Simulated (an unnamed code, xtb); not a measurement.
**Isomers of CH2F2Si+ in order of energy**

3 gas-phase structures of CH2F2Si+, found in a search over its isomers (lower ones may exist). Each was relaxed with GFN2-xTB; where two conformers were screened, the lower at r2SCAN-D4/def2-SVP is listed:

A. a doublet given by its coordinates
B. the doublet with the links of `[CH2][Si+](F)F`
C. the doublet with the links of `F[CH][SiH+]F`

A (Å):

```yaml
atoms:
  - { symbol: C, position_ang: [-1.0774, 0.4876, -0.1345] }
  - { symbol: F, position_ang: [-2.3457, 0.7779, 0.1252] }
  - { symbol: F, position_ang: [1.1850, -0.9128, 0.6171] }
  - { symbol: Si, position_ang: [-0.2706, -0.7465, 1.2074] }
  - { symbol: H, position_ang: [-0.4810, 1.4153, -0.1038] }
  - { symbol: H, position_ang: [-1.0168, -0.0282, -1.1079] }
```

Close contacts (Å): C1–F2 1.33, C1–Si4 1.99, F3–Si4 1.58, C1–H5 1.10, C1–H6 1.10.

Problem. Which do you expect lowest at r2SCAN-D4/def2-SVP, and how would the others follow?

Solution. Calculated order at r2SCAN-D4/def2-SVP: B (0.0), A (42.2), C (42.7) kcal/mol. Less than 1 kcal/mol parts A and C, so the order within that pair means little.

Energies above the lowest of each column, in kcal/mol; the last columns are at PBE0-D3(BJ)/def2-SVP geometries:

```csv
structure,GFN2-xTB,HF/STO-3G,r2SCAN-D4/def2-SVP,PBE0-D3(BJ)/def2-SVP,CCSD(T)/def2-SVP + ΔMP2/def2-TZVPP
B,0.0,0.0,0.0,0.0,0.0
A,31.4,11.1,42.2,38.7,50.5
C,27.6,20.8,42.7,41.4,52.3
```

Every level run on B puts it lowest or level with the lowest. Flexible structures stand in one conformer each, not always the lowest. The ΔMP2 step shifts differences by up to 6.6 kcal/mol, which makes them less sure. Open shells are spin-unrestricted. ΔMP2 is the change of the MP2 energy from the smaller to the larger basis.

Programs: unnamed code, xtb 6.7.1.

Wall-clock times with 6 atoms in the input: unnamed code (18 runs), 0.49 s to 2.5 min each. They ran on one thread of AMD EPYC (Zen 3). The hosts were shared with other jobs. The unnamed code was a development build.
